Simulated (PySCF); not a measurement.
Finite-field polarisability of F⁺ (fluorine, charge +1)

[He] 2s2 2p4, high-spin 3P determinant. Computed with PySCF 2.14 in def2-QZVPPD, with no relativity, point nucleus. Frozen: 1s2. Energy changes in a uniform field (μhartree):

```json
{"axis": "x", "F (au)": "0.011", "HF": "-107.829", "MP2": "-109.642", "CCSD": "-109.529", "CCSD(T)": "-109.820"}
{"axis": "x", "F (au)": "0.022", "HF": "-431.365", "MP2": "-438.630", "CCSD": "-438.177", "CCSD(T)": "-439.342"}
{"axis": "y", "F (au)": "0.011", "HF": "-94.563", "MP2": "-98.497", "CCSD": "-98.982", "CCSD(T)": "-99.434"}
{"axis": "y", "F (au)": "0.022", "HF": "-378.399", "MP2": "-394.162", "CCSD": "-396.108", "CCSD(T)": "-397.921"}
```

By symmetry the remaining axis equals x.

Derive α along x at CCSD(T) from the two fields.

With ΔE = −αF²/2 − γF⁴/24, α = −(16 ΔE(F) − ΔE(2F))/(6F²) = 1.815 bohr³.

And the mean polarisability at each level?

The components xx, yy, zz at CCSD(T) are 1.815, 1.643, 1.815, the third axis being equal by symmetry to one of the two computed. Means: HF 1.709, MP2 1.751, CCSD 1.752, CCSD(T) 1.758 bohr³.
